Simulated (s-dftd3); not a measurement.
CH2F, charge +1, singlet, geometry from GFN2-xTB (a state made from the parent by changing its charge); D3(zero) for bp86 (s-dftd3).

s-dftd3 was given this input:
```
$ s-dftd3 mol.xyz --zero bp86 --json dftd3.json --noedisp --grad

# file mol.xyz
4

C     -0.58595132     0.05091825    -0.00330307
F      0.63592722    -0.05526108     0.00358479
H     -1.18862385    -0.87973611    -0.00226358
H     -1.01901322     1.07157633    -0.01018111
```

Q: Predict the main parts of the log of this s-dftd3 run.

A: 
```
-----------------------------------
 s i m p l e   D F T - D 3  v1.4.0
-----------------------------------

Zero (Chai-Head-Gordon) damping: bp86-D3(0)
--------------------
  s6         1.0000
  s8         1.6830
  s9         0.0000
 rs6         1.1390
 rs8         1.0000
 alp        14.0000
--------------------

Dispersion energy:      -5.7249888179273E-04 Eh

Gradient norm:           1.0807904966636E-03 Eh/a0
--------------------------------------------------
     #    Z           dE/dx      dE/dy      dE/dz
--------------------------------------------------
     1    6 C     1.176E-06 -1.022E-07  6.629E-09
     2    9 F    -7.861E-04  6.831E-05 -4.431E-06
     3    1 H     4.221E-04  3.075E-04  8.260E-07
     4    1 H     3.627E-04 -3.757E-04  3.598E-06
--------------------------------------------------

Virial:
--------------------------------------------------
      component           x          y          z
--------------------------------------------------
          x      -2.593E-03  1.150E-04 -1.412E-05
          y       1.150E-04 -1.279E-03  6.377E-06
          z      -1.412E-05  6.377E-06 -1.028E-07
--------------------------------------------------

[Info] JSON dump of results written to 'dftd3.json'
```
